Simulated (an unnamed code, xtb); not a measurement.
**C5H6BF: where a starting geometry ends**

The starting geometry of this gas-phase singlet was built from a drawn formula by distance geometry and a force field; its bonds are those of `B[C@@H]1C=CC(F)=C1`.

```yaml
atoms:
  - { symbol: C, position_ang: [-0.7448, 0.6668, 0.4786] }
  - { symbol: C, position_ang: [-1.0806, -0.1276, 1.7071] }
  - { symbol: C, position_ang: [-0.1851, 0.0495, 2.6627] }
  - { symbol: C, position_ang: [0.7944, 1.0149, 2.1592] }
  - { symbol: C, position_ang: [0.4859, 1.3914, 0.9099] }
  - { symbol: B, position_ang: [-1.8935, 1.7517, 0.1078] }
  - { symbol: F, position_ang: [1.8892, 1.4642, 2.8276] }
  - { symbol: H, position_ang: [-2.8327, 1.3152, -0.4733] }
  - { symbol: H, position_ang: [-2.1152, 2.6000, 0.8686] }
  - { symbol: H, position_ang: [-0.5108, -0.0071, -0.3730] }
  - { symbol: H, position_ang: [-1.9549, -0.7831, 1.7718] }
  - { symbol: H, position_ang: [-0.2149, -0.3972, 3.6482] }
  - { symbol: H, position_ang: [1.0356, 2.0878, 0.3433] }
```

Question: Where would you expect an optimisation with r2SCAN-D4/def2-SVP to take it?

Answer: A new bond forms, giving a structure given below by its coordinates. Contacts that close: C2–B6 (2.60 → 1.74 Å).

The energy falls by 0.85 eV over 14 steps:

| step | E − E(last) (eV) |
| --- | --- |
| 1 | 0.848 |
| 2 | 0.316 |
| 4 | 0.179 |
| 5 | 0.111 |
| 7 | 0.053 |
| 8 | 0.027 |
| 10 | 0.007 |
| 11 | 0.001 |
| 13 | 0.000 |
| 14 | 0.000 |

Final geometry (Å):

```xyz
13

C    -0.4628    0.5022    0.2524
C    -1.1391   -0.0674    1.4112
C    -0.3986    0.3255    2.5651
C     0.6907    1.0863    2.1297
C     0.6682    1.2227    0.7384
B    -1.8748    1.3704    0.7701
F     1.5466    1.7128    2.9368
H    -2.8692    1.1990    0.1041
H    -1.6805    2.3870    1.3821
H    -0.6088    0.1722   -0.7779
H    -1.8634   -0.8831    1.3710
H    -0.6771    0.1507    3.6054
H     1.3414    1.8481    0.1502
```

From the same start GFN2-xTB reaches the same bonding as this run.

The end wasn't checked by frequencies. Run with the unnamed code, 35 s on 2 threads of Intel(R) Xeon(R) Processor @ 2.70GHz, on a shared host.
